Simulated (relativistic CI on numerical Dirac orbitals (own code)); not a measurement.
**Forbidden lines of Bh LXIII**

Calculated at this level of theory: Dirac-Coulomb-Breit CI, KLI orbitals optimised for each configuration, model QED, unscaled Slater integrals (own radial code, finite nucleus).

Configurations in the expansion (outside the closed core [Ar] 3d10): 4s²4p⁶4d⁹, 4s²4p⁶4d⁸4f, 4s²4p⁵4d¹⁰, 4s²4p⁵4d⁹4f, 4s4p⁶4d¹⁰, 4s4p⁶4d⁹4f, 4s²4p⁶4d⁸5s, 4s²4p⁶4d⁷4f5s, 4s²4p⁶4d⁸5p, 4s²4p⁶4d⁸5d, 4s²4p⁵4d⁹5s, 4s²4p⁶4d⁷5s², 4s²4p⁶4d⁶4f5s², 4s²4p⁵4d⁷4f5s², 4s4p⁶4d⁷4f5s². Double excitations out of closed p, d and f shells are left out; levels of such configurations are missing from the list, as are those of other unlisted configurations, and high levels can miss mixing partners.

| λ vac (nm) | Lower | Upper | Type | A (s⁻¹) | gf | Branching (%) |
| --- | --- | --- | --- | --- | --- | --- |
| 9.2443 | 4s²4p⁶4d⁸4f ⁴G°9/2 [7] | 4s²4p⁶4d⁸4f ²I°11/2 [44] | M1 | 7.27e+05 | 1.12e-05 | 12.8 |
| 9.4054 | 4s²4p⁶4d⁸4f ⁴H°11/2 [9] | 4s²4p⁶4d⁸4f ²I°11/2 [44] | M1 | 4.72e+06 | 7.52e-05 | 82.9 |
| 9.4486 | 4s²4p⁶4d⁸4f ²G°7/2 [10] | 4s²4p⁶4d⁸4f ²H°9/2 [46] | M1 | 1.01e+06 | 1.35e-05 | 15.5 |
| 9.7427 | 4s²4p⁶4d⁸4f ⁴F°7/2 [5] | 4s²4p⁶4d⁸4f ²G°9/2 [38] | M1 | 9.65e+05 | 1.37e-05 | 9.7 |
| 9.7612 | 4s²4p⁶4d⁸4f ²H°9/2 [12] | 4s²4p⁶4d⁸4f ²H°9/2 [46] | M1 | 3.78e+06 | 5.40e-05 | 58.1 |
| 10.133 | 4s²4p⁶4d⁸4f ⁴G°9/2 [7] | 4s²4p⁶4d⁸4f ²G°9/2 [38] | M1 | 3.56e+06 | 5.48e-05 | 35.8 |
| 10.181 | 4s²4p⁶4d⁸4f ⁴F°7/2 [5] | 4s²4p⁶4d⁸4f ⁴H°9/2 [34] | M1 | 1.30e+06 | 2.02e-05 | 7.0 |
| 10.202 | 4s²4p⁶4d⁸4f ²I°13/2 [6] | 4s²4p⁶4d⁸4f ²K°13/2 [37] | M1 | 4.33e+06 | 9.47e-05 | 91.7 |
| 10.316 | 4s²4p⁶4d⁹ ²D5/2 [1] | 4s²4p⁶4d⁹ ²D3/2 [2] | M1 | 1.45e+07 | 9.24e-05 | 99.7 |
| 10.322 | 4s²4p⁶4d⁸4f ⁴I°15/2 [15] | 4s²4p⁶4d⁸4f ⁴I°13/2 [49] | M1 | 1.60e+07 | 3.57e-04 | 79.3 |
| 10.379 | 4s²4p⁶4d⁸4f ²D°3/2 [11] | 4s²4p⁶4d⁸4f ⁴D°1/2 [40] | M1 | 8.57e+06 | 2.77e-05 | 19.4 |
| 10.537 | 4s²4p⁶4d⁸4f ²I°13/2 [6] | 4s²4p⁶4d⁸4f ⁴I°11/2 [33] | M1 | 1.65e+07 | 3.31e-04 | 88.5 |
| 10.608 | 4s²4p⁶4d⁸4f ⁴G°9/2 [7] | 4s²4p⁶4d⁸4f ⁴H°9/2 [34] | M1 | 1.96e+06 | 3.30e-05 | 10.5 |
| 10.682 | 4s²4p⁶4d⁸4f ⁴H°13/2 [18] | 4s²4p⁶4d⁸4f ⁴I°13/2 [49] | M1 | 2.24e+06 | 5.36e-05 | 11.1 |
| 10.745 | 4s²4p⁶4d⁸4f ²G°9/2 [17] | 4s²4p⁶4d⁸4f ⁴F°9/2 [47] | M1 | 4.47e+06 | 7.74e-05 | 33.0 |
| 10.820 | 4s²4p⁶4d⁸4f ⁴H°11/2 [9] | 4s²4p⁶4d⁸4f ⁴H°9/2 [34] | M1 | 1.37e+07 | 2.41e-04 | 73.7 |
| 10.947 | 4s²4p⁶4d⁸4f ⁴H°11/2 [9] | 4s²4p⁶4d⁸4f ⁴I°11/2 [33] | M1 | 7.82e+05 | 1.69e-05 | 4.2 |
| 11.067 | 4s²4p⁶4d⁸4f ²H°9/2 [12] | 4s²4p⁶4d⁸4f ²G°9/2 [38] | M1 | 4.14e+06 | 7.61e-05 | 41.7 |
| 11.369 | 4s²4p⁶4d⁸4f ²H°11/2 [20] | 4s²4p⁶4d⁸4f ⁴F°9/2 [47] | M1 | 2.90e+06 | 5.62e-05 | 21.4 |
| 14.616 | 4s²4p⁶4d⁸4f ²F°7/2 [28] | 4s²4p⁶4d⁸4f ⁴F°9/2 [47] | M1 | 4.20e+06 | 1.34e-04 | 30.9 |

Terms are leading LS components. Brackets give the number of a level in order of energy, since labels repeat. The list gives strong lines, with weight on those to low levels, among the lowest 200 of 2742 levels, so that lines to higher ones, which can be the strongest, are missing. Levels whose partners in the same complex of configurations lie outside the list can be far off, and so can their lines. Rates are taken at the computed energies, electric ones in the length gauge.

At this charge energies of transitions that change n are usually good to better than 1 %, and those within a shell (Δn = 0) to a few per cent.

LS names give the leading component of a level, which can be under half, so a name can repeat, a term be missing and a line seem to break the LS rules.

The calculation behind this took 1.8 s on one thread of Intel Xeon Platinum 8488C (Sapphire Rapids). The host was shared, so the time is rough.
